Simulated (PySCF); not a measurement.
The PySCF input:
```python
from pyscf import gto, scf

mol = gto.Mole()
mol.atom = '''
    C    -0.69578971    0.49112172   -0.86544132
    C     0.08060792   -0.42817460   -0.19409622
    C     0.62606567   -0.12076032    1.03333018
    H    -1.13234765    0.26451903   -1.83240391
    H    -0.89805254    1.47384322   -0.45108347
    H     0.26404721   -1.40257071   -0.63580060
    H     1.23943974   -0.83337271    1.57453633
    H     0.46160994    0.84446042    1.50199580
'''
mol.basis = 'def2-sv(p)'
mol.spin = 1
mol.verbose = 4
mol.build()

mf = scf.UHF(mol)
mf.kernel()
```

Question: What does this run give for the Mulliken (on the basis functions themselves) charges in atom order, <S^2>, number of basis functions, HOMO energy?

Answer: 
The Mulliken (on the basis functions themselves) charges in atom order is C1 -0.27, C2 -0.18, C3 -0.27, H4 0.15, H5 0.15, H6 0.14, H7 0.15, H8 0.15. The <S^2> is 0.954 and the number of basis functions is 52. The HOMO energy is -9.13 eV.

These values belong to the state on which the SCF converged, which isn't shown to be the lowest.
